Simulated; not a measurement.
Values are calculated unless marked as measured or tabulated.
Rn IV, 83 electrons, occupied as [Hg] 6p(up 2, down 1) (spins set by hand, not the high-spin state). Code: a radial shooting solver on a logarithmic mesh with Libxc functionals. Model: scalar-relativistic Kohn-Sham, LDA (Slater exchange, Perdew-Wang correlation), spin-polarised, spherical densities, finite nucleus; Fermi nuclear charge, rms radius 5.6915 fm.

Radial electron density D(r) = 4 pi r^2 rho(r):

```
   r/bohr * D(r) (the largest magnitude, 164, reaches the edge; | marks zero)
 0.001649 |         *
  0.00192 |           *
 0.002217 |              *
 0.002581 |                *
 0.002981 |                   *
  0.00347 |                       *
  0.00404 |                          *
 0.004666 |                             *
 0.005432 |                                 *
 0.006273 |                                    *
 0.007303 |                                      *
 0.008502 |                                       *
 0.009818 |                                        *
  0.01143 |                                       *
   0.0132 |                                      *
  0.01537 |                                    *
  0.01789 |                                   *
  0.02066 |                                   *
  0.02405 |                                     *
  0.02778 |                                         *
  0.03234 |                                              *
  0.03735 |                                                   *
  0.04348 |                                                      *
  0.05062 |                                                      *
  0.05845 |                                                   *
  0.06805 |                                              *
  0.07859 |                                           *
  0.09149 |                                            *
   0.1065 |                                                *
    0.123 |                                                   *
   0.1432 |                                                  *
   0.1654 |                                           *
   0.1925 |                                   *
   0.2223 |                              *
   0.2589 |                               *
   0.3013 |                                   *
    0.348 |                                   *
   0.4051 |                             *
   0.4679 |                     *
   0.5447 |              *
   0.6341 |           *
   0.7323 |          *
   0.8526 |        *
   0.9846 |       *
    1.146 |    *
    1.334 |   *
    1.541 |  *
    1.794 | *
    2.072 |*
    2.412 |*
    2.786 *
    3.243 *
    3.775 *
     4.36 *
    5.076 *
    5.862 *
```

D(r) has 4 maxima, at r = 0.00974, 0.0464, 0.129, 0.326 bohr, and minima at 0.0192, 0.0825, 0.231 bohr, inside which lie 1.86, 10.92, 30.01 electrons.

The run behind this needed 0.37 s of wall time on one thread (processor not recorded).
